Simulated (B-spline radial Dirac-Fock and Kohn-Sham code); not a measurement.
# Cross section and asymmetry of the 5p3/2 subshell of Pa

System: the Pa atom in the configuration [Rn] 5f2 6d1 7s2. The computed 5p3/2 threshold is 203.1 eV; without correlation, outer thresholds are uncertain by 1 to 2 eV. With an open shell the threshold is an average over the terms of the final ion.

Method: Dirac-Hartree-Slater photoionisation with all multipoles and Dirac-Fock thresholds. Computed with a radial finite-basis atomic code. Interchannel coupling and autoionising resonances are not included, so magnitudes near threshold are approximate.

```
kinetic energy (eV)  σ (Mb)      β
                1.5   0.338  -0.03
                2.3   0.346  -0.05
                3.7   0.355  -0.07
                5.7   0.362  -0.11
                9.0   0.364  -0.17
               14.0   0.360  -0.25
               21.9   0.344  -0.35
               34.2   0.312  -0.46
               53.5   0.273  -0.54
               83.7   0.237  -0.51
              130.9   0.198  -0.33
              204.6   0.160  -0.02
              319.9   0.122   0.36
```

The cross section shows no minimum in this range. Its largest value, 0.364 Mb, lies 9 eV above threshold, delayed by the centrifugal barrier of the l+1 channel. β ranges from -0.54 (at 66.9 eV) to 0.55.
